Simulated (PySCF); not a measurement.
# Removal energies of Cf⁶²⁺ from EOM-IP-GCCSD

Reference: closed-shell Cf⁶²⁺, [Kr]; one electron is removed. Calculated with PySCF 2.14, two-component X2C-1e with screened spin-orbit coupling, an uncontracted even-tempered set (18 s from 4.9 bohr⁻², ratio 2.6; 16 p from 6.3 bohr⁻², ratio 2.6; 11 d from 6.3 bohr⁻², ratio 2.6; 5 f from 6.5 bohr⁻², ratio 2.8); frozen [Ar] 3d10; the 112 highest virtual spinors dropped; of the others 74 kept and the rest restored at second order. No Breit or QED terms. Binding energies in eV.

```
level  Koopmans  second order  EOM-CCSD
4p1/2    4762.9        4762.6    4762.5
4p3/2    4328.6        4329.9    4330.0
```

For comparison, the ionisation energy of Cf⁶²⁺ is 4329 ± 15 eV (theoretical estimate listed by NIST; NIST Atomic Spectra Database, ionization energies).

Timing: the PySCF run behind this needed 2.2 s of wall time on one thread of Arm Neoverse V2. The host was shared with other jobs, which can slow a run. Work shared with other runs, such as the integrals, isn't counted.
